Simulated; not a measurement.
C₂H₇BO, singlet: a relaxation.

in.yaml

```yaml
crystal:
  periodic: [false, false, false]
  atoms:
    - {symbol: B, position_ang: [0.028735, 0.105771, -0.091888]}
    - {symbol: O, position_ang: [0.507515, -1.194501, 0.905250]}
    - {symbol: C, position_ang: [1.012099, 1.062775, 0.243112]}
    - {symbol: H, position_ang: [0.802576, -0.527821, 1.290425]}
    - {symbol: C, position_ang: [-1.350052, -0.127601, -0.755117]}
    - {symbol: H, position_ang: [1.213077, -1.729588, 0.490789]}
    - {symbol: H, position_ang: [0.837523, 2.111850, 0.152014]}
    - {symbol: H, position_ang: [2.030960, 0.803596, 0.580647]}
    - {symbol: H, position_ang: [-2.127535, -0.432897, -0.051083]}
    - {symbol: H, position_ang: [-1.647680, 0.814089, -1.220605]}
    - {symbol: H, position_ang: [-1.307319, -0.885773, -1.543446]}
basis:
  gaussian: {orbitals: def2-TZVP}
hamiltonian: {xc: pbe0, dispersion: d4}
relax: {f_tol: 0.005, max_steps: 200}
```

Launched with

```bash
dft run in.yaml --threads 4 --pin off --events-out ev --progress --plain --max-ram 9574MiB
```

The run's output:

```
Functional definition: PBE0
  name "PBE0"
  cite "Adamo & Barone, J. Chem. Phys. 110, 6158 (1999) doi:10.1063/1.478522"
  cite "Perdew, Burke & Ernzerhof, Phys. Rev. Lett. 77, 3865 (1996) doi:10.1103/PhysRevLett.77.3865"
  parent pbe
  parameter a = 0.25
  parameter kappa = 0.804
  parameter beta = 0.06672455060314922
  exchange = (1 - a)*pbe_x(kappa = kappa, mu = beta*pi^2/3) + a*exact_x
  correlation = pbe_c(beta = beta)
988 factors; their error is unknown
mean field evaluation 1: about -4892.7558 eV, gradient 7.7e1 eV
mean field evaluation 2: about -4887.8899 eV, gradient 8.5e1 eV
mean field evaluation 4: about -4905.3077 eV, gradient 5.3e0 eV
mean field evaluation 8: about -4905.3717 eV, gradient 7.5e-2 eV
mean field evaluation 16: about -4905.3645 eV, gradient 8.7e-5 eV
mean field -4905.36453461 eV, -180.2688216713 hartree, gradient 1.8e-5 eV, S^2 0.000000; 0 other end points of the search recorded, 0 dependent functions left out
the calculation of the forces begins
reference -4905.36456396 eV, -180.2688227499 hartree; 16, 16 occupied and 150, 150 virtual orbitals, 988 factors
relax step   1: F+E_penalty+E_count = -4905.49842232 eV  Δ(F+E_penalty+E_count) = +0.000e0 eV  max|allowed force component| = 1.081e1 eV/Å  Δτ_max = 0.0000 Å  (28 SCF iters, accepted)
relax step   2: F+E_penalty+E_count = -4906.51810515 eV  Δ(F+E_penalty+E_count) = -1.020e0 eV  max|allowed force component| = 9.498e-1 eV/Å  Δτ_max = 0.1949 Å  (37 SCF iters, accepted)
relax step   3: F+E_penalty+E_count = -4906.59960954 eV  Δ(F+E_penalty+E_count) = -8.150e-2 eV  max|allowed force component| = 5.390e-1 eV/Å  Δτ_max = 0.2000 Å  (31 SCF iters, accepted)
relax step   4: F+E_penalty+E_count = -4906.64430530 eV  Δ(F+E_penalty+E_count) = -4.470e-2 eV  max|allowed force component| = 7.390e-1 eV/Å  Δτ_max = 0.1247 Å  (30 SCF iters, accepted)
relax step   5: F+E_penalty+E_count = -4906.66368454 eV  Δ(F+E_penalty+E_count) = -1.938e-2 eV  max|allowed force component| = 5.606e-1 eV/Å  Δτ_max = 0.0598 Å  (30 SCF iters, accepted)
relax step   6: F+E_penalty+E_count = -4906.67499145 eV  Δ(F+E_penalty+E_count) = -1.131e-2 eV  max|allowed force component| = 2.998e-1 eV/Å  Δτ_max = 0.1543 Å  (30 SCF iters, accepted)
relax step   7: F+E_penalty+E_count = -4906.66578214 eV  Δ(F+E_penalty+E_count) = +9.209e-3 eV  max|allowed force component| = 5.039e-1 eV/Å  Δτ_max = 0.1602 Å  (31 SCF iters, rejected (line search))
relax step   8: F+E_penalty+E_count = -4906.69170720 eV  Δ(F+E_penalty+E_count) = -1.672e-2 eV  max|allowed force component| = 1.557e-1 eV/Å  Δτ_max = 0.0782 Å  (30 SCF iters, accepted)
relax step   9: F+E_penalty+E_count = -4906.69889380 eV  Δ(F+E_penalty+E_count) = -7.187e-3 eV  max|allowed force component| = 1.391e-1 eV/Å  Δτ_max = 0.1000 Å  (30 SCF iters, accepted)
relax step  10: F+E_penalty+E_count = -4906.70359122 eV  Δ(F+E_penalty+E_count) = -4.697e-3 eV  max|allowed force component| = 3.226e-1 eV/Å  Δτ_max = 0.1500 Å  (30 SCF iters, accepted)
relax step  11: F+E_penalty+E_count = -4906.70702800 eV  Δ(F+E_penalty+E_count) = -3.437e-3 eV  max|allowed force component| = 1.319e-1 eV/Å  Δτ_max = 0.0485 Å  (30 SCF iters, accepted)
relax step  12: F+E_penalty+E_count = -4906.70795027 eV  Δ(F+E_penalty+E_count) = -9.223e-4 eV  max|allowed force component| = 6.594e-2 eV/Å  Δτ_max = 0.0263 Å  (30 SCF iters, accepted)
relax step  13: F+E_penalty+E_count = -4906.70696308 eV  Δ(F+E_penalty+E_count) = +9.872e-4 eV  max|allowed force component| = 2.037e-1 eV/Å  Δτ_max = 0.0141 Å  (31 SCF iters, rejected (line search))
relax step  14: F+E_penalty+E_count = -4906.70827179 eV  Δ(F+E_penalty+E_count) = -3.215e-4 eV  max|allowed force component| = 2.369e-2 eV/Å  Δτ_max = 0.0067 Å  (31 SCF iters, accepted)
relax step  15: F+E_penalty+E_count = -4906.70834246 eV  Δ(F+E_penalty+E_count) = -7.067e-5 eV  max|allowed force component| = 3.256e-2 eV/Å  Δτ_max = 0.0095 Å  (32 SCF iters, accepted)
relax step  16: F+E_penalty+E_count = -4906.70844172 eV  Δ(F+E_penalty+E_count) = -9.925e-5 eV  max|allowed force component| = 1.688e-2 eV/Å  Δτ_max = 0.0129 Å  (30 SCF iters, accepted)
relax step  17: F+E_penalty+E_count = -4906.70845243 eV  Δ(F+E_penalty+E_count) = -1.071e-5 eV  max|allowed force component| = 1.806e-2 eV/Å  Δτ_max = 0.0106 Å  (30 SCF iters, accepted)
relax step  18: F+E_penalty+E_count = -4906.70848042 eV  Δ(F+E_penalty+E_count) = -2.799e-5 eV  max|allowed force component| = 5.305e-3 eV/Å  Δτ_max = 0.0031 Å  (31 SCF iters, accepted)
relax step  19: F+E_penalty+E_count = -4906.70848157 eV  Δ(F+E_penalty+E_count) = -1.158e-6 eV  max|allowed force component| = 2.203e-3 eV/Å  Δτ_max = 0.0005 Å  (32 SCF iters, accepted)
Total energy: -4906.70851151 eV, -180.3182119117 hartree
Atom 0 at     0.047603     0.185306     0.055661 Å, force    -0.000595    -0.000488    -0.000430 eV/Å
Atom 1 at     0.476750    -1.155962     0.905762 Å, force     0.001163    -0.000228    -0.000035 eV/Å
Atom 2 at     0.972279     1.236384     0.266976 Å, force    -0.001318     0.000803    -0.000715 eV/Å
Atom 3 at     1.352577    -0.954772     1.264035 Å, force    -0.000655     0.000035    -0.000186 eV/Å
Atom 4 at    -1.267855    -0.139562    -0.728490 Å, force     0.002203     0.001020     0.000871 eV/Å
Atom 5 at     0.549958    -1.934128     0.338817 Å, force    -0.000557     0.000285     0.000252 eV/Å
Atom 6 at     0.840249     2.213314    -0.185917 Å, force     0.000410    -0.000042     0.000332 eV/Å
Atom 7 at     1.857448     1.176650     0.900464 Å, force     0.000049    -0.000622     0.000067 eV/Å
Atom 8 at    -2.099597    -0.405090    -0.066871 Å, force    -0.000328    -0.000070     0.000055 eV/Å
Atom 9 at    -1.573482     0.738182    -1.301523 Å, force    -0.000176    -0.000362     0.000082 eV/Å
Atom 10 at    -1.156031    -0.960421    -1.448816 Å, force    -0.000197    -0.000330    -0.000295 eV/Å
Dipole moment:     0.212911    -0.932717     0.163937 e Å

[the SCF lines of later steps are left out]
```

The run took about 2.7 min on 4 CPU threads of an Intel Xeon (shared host).
